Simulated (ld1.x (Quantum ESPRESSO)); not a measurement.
# Logarithmic derivatives: Es, TM

| Quantity | Value |
| --- | --- |
| Element | Es (Z = 99) |
| Generator | ld1.x (Quantum ESPRESSO) 7.5 |
| Type | norm-conserving Troullier–Martins (Kleinman–Bylander form) |
| Functional | LDA (PZ) |
| Relativity | fully relativistic |
| Frozen core | [Rn] 5f10 |
| Valence charge | 3 |
| Reference configuration | 6d1 7s2 7p0 |
| Partial waves | 7s (bound): rc 3.10 bohr; 6d (bound): rc 2.25 bohr; 7p (bound, empty): rc 4.20 bohr |
| Local potential | the p channel |
| Core correction | Bessel-smoothed model core, default radius (core density twice the valence density) |

Open shells are filled in proportion to 2j + 1 (rel_dist='average').

The phase is arctan(r·u′/u) with u = r·R(r), unwrapped; energies in Ry, scanned from -2 to 5 Ry. A pole is an energy at which the radial function vanishes at the test radius. The pseudo phase is shifted by a multiple of π to meet the all-electron one at the reference energy, and phase errors are pseudo minus all-electron; the curves can meet again beyond the range given. Levels narrower than the energy grid can be missing from the lists of poles.

Q: For each channel, where are the poles, and over which energies does the pseudopotential scatter like the atom?

A:

```tsv
channel	radius (bohr)	reference energy (Ry)	poles, all-electron	poles, pseudo	unbroken range about the reference energy with phases within 0.05 rad	phase error 1 Ry above the reference energy (rad)
s	4.53	-0.37	-0.04, 2.66	-0.04, 1.66, 3.90	below 0.6	-0.050
p1/2	4.53	-0.13	0.46, 3.31	0.65, 2.76	not even at the reference energy	+0.055
p3/2	4.53	-0.07	-1.80, 0.82, 3.94	0.65, 2.76	not even at the reference energy	-0.070
d3/2	4.53	-0.17	-0.04, 1.96	-0.03, 2.50	below 0.4	+0.811
d5/2	4.53	-0.12	0.04, 2.07	0.05, 2.61	below 0.4	+0.711
```

Phases in the p3/2 channel:

```csv
E (Ry),all-electron,pseudo
-2.00,1.396,-1.739
-1.52,-1.761,-1.769
-1.04,-1.816,-1.823
-0.56,-1.944,-1.961
-0.08,-2.801,-3.098
0.40,-4.515,-4.588
0.88,-4.728,-4.794
1.36,-4.847,-5.061
1.84,-5.081,-7.376
2.32,-6.992,-7.762
2.80,-7.663,-7.860
3.28,-7.781,-7.941
3.76,-7.838,-8.121
4.24,-7.880,-10.351
4.72,-7.925,-10.862
```

Cost: the run behind this needed 3 s (wall time) on one thread (processor not recorded).
